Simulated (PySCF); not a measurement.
C2H5FO2Si, SMILES FC1([SiH3])OCO1. The structure is a stationary point at PBE-D3(BJ)/def2-SVP. The structure was generated by enumeration, and PubChem lists no compound with its InChIKey, so it may never have been made.

Computed equilibrium geometry at PBE-D3(BJ)/def2-SVP (PySCF confirms it by a frequency run) as a Z-matrix, and its point group:
point group Cs.
```
C
F 1 1.3792
O 1 1.4163 2 111.07
O 1 1.4163 2 111.07 3 102.81
C 4 1.4295 1 86.89 2 -115.59
H 5 1.1146 4 112.59 1 -114.45
H 5 1.1159 6 110.75 4 128.50
Si 1 1.9376 2 109.17 3 -128.60
H 8 1.5002 1 108.89 2 -60.34
H 8 1.5002 9 110.61 1 -119.62
H 8 1.5013 9 110.44 10 -122.58
```
